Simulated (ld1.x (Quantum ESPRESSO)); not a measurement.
**Transferability test, ultrasoft potential for Ru (Z = 44)**

Ru, ultrasoft, made with ld1.x (Quantum ESPRESSO) 7.5 (PBE, fully relativistic). Core [Ar] 3d10, reference 4s2 4p6 4d7 5s0.75 5p0.25. Waves: 4s (bound): rcut 1.30, rcutus 1.40 bohr; 5s (bound): rcut 1.30, rcutus 1.40 bohr; 4p (bound): rcut 1.50, rcutus 1.85 bohr; 5p (bound): rcut 1.50, rcutus 1.85 bohr; 4d (bound): rcut 0.95, rcutus 1.25 bohr; 4d channel at 2.95 Ry: rcut 0.95, rcutus 1.25 bohr. Local part: all-electron potential smoothed inside 1.60 bohr (lloc = -1). Core correction: Bessel-smoothed model core, default radius (core density twice the valence density). Augmentation charge: PSQ, inside the norm-conserving radii.

Open shells are filled in proportion to 2j + 1 (rel_dist='average').

Energies are relative to the spin-unpolarised reference configuration 4s2 4p6 4d7 5s0.75 5p0.25; without spin polarisation the order of configurations can differ from experiment. The frozen-core shift is the all-electron ΔE with the core orbitals held at their reference shape minus the fully relaxed ΔE.

Its overlap operator is not positive definite in a basis up to 400 Ry (lowest eigenvalue p1/2 -0.43, p3/2 -0.29), so the file is unfit for use: the generalised eigenproblem breaks down once the basis is large enough, and its test numbers describe a broken file.

```csv
valence configuration,charge,ΔE all-electron (eV),error AE − PS (meV),frozen-core shift (meV)
4s2 4p6 4d7 5s1 5p0,0,-0.837,-1437,0.0
4s2 4p6 4d7 5s0 5p0,+1,6.456,-1439,0.0
4s2 4p6 4d6 5s0 5p0,+2,24.642,-1518,0.0
4s2 4p6 4d7 5s0.5 5p0,+0.5,2.027,-1435,0.0
4s1 4p6 4d7 5s1 5p0,+1,81.837,-1970,+5.4
4s2 4p6 4d4 5s0 5p0,+4,99.769,-2165,+5.7
4s2 4p5 4d7 5s1 5p0,+1,51.624,-1661,+2.4
```

Levels in the configuration 4s2 4p5 4d7 5s1 5p0:

| level | all-electron (eV) | pseudo (eV) |
| --- | --- | --- |
| 4s j=1/2 | -89.093 | -89.664 |
| 4p j=1/2 | -61.225 | -61.703 |
| 4p j=3/2 | -57.757 | -57.936 |
| 4d j=3/2 | -16.544 | -16.635 |
| 4d j=5/2 | -16.166 | -16.252 |
| 5s j=1/2 | -11.937 | -11.966 |

The ghost test of this file was not conclusive.

Run time: the calculation behind this took 4.7 s of wall time on one thread (processor not recorded).
